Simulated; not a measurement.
The numbers below are computed, except where a source is named.
All-electron atom: Mc34+ in [Xe] 4f14 5d10 5f(5/2: 3, 7/2: 0) (not the ground configuration). Level of theory: Dirac Kohn-Sham, relativistic LDA (MacDonald-Vosko exchange, VWN5 correlation), spin-unpolarised, spherical densities, finite nucleus; Fermi nuclear charge, rms radius 6.1 fm (estimated from 0.836 A^(1/3) + 0.57 fm) (a radial shooting solver on a logarithmic mesh with Libxc functionals).

Normalised radial functions P(r) = r R(r) (large component), r in bohr:

| r | 5s1/2 | 5d3/2 |
|---|---|---|
| 0.00186 | 0.4194 | 0.0013 |
| 0.002775 | 0.4358 | 0.0029 |
| 0.004107 | 0.3992 | 0.0068 |
| 0.006127 | 0.2741 | 0.0164 |
| 0.009067 | 0.0398 | 0.0387 |
| 0.01353 | -0.2907 | 0.0907 |
| 0.02002 | -0.5677 | 0.1981 |
| 0.02986 | -0.5191 | 0.3950 |
| 0.0442 | 0.0621 | 0.6461 |
| 0.06593 | 0.7823 | 0.7490 |
| 0.09758 | 0.4838 | 0.3108 |
| 0.1456 | -0.8816 | -0.6674 |
| 0.2154 | -0.7921 | -0.9478 |
| 0.3214 | 1.2917 | 0.4462 |
| 0.4756 | 1.7494 | 1.6688 |
| 0.7096 | 0.5421 | 1.0360 |
| 1.05 | 0.0397 | 0.1814 |
| 1.567 | 0.0004 | 0.0056 |

5s1/2: eigenvalue -1822.6 eV, 4 radial nodes at r = 0.00956, 0.0428, 0.113, 0.254 bohr, <r> = 0.421 bohr, 90 % of the charge inside 0.591 bohr. 5d3/2: eigenvalue -1258.2 eV, 2 radial nodes at r = 0.112, 0.291 bohr, <r> = 0.510 bohr, 90 % of the charge inside 0.725 bohr.

The run behind this took 0.15 s on one thread (processor not recorded).
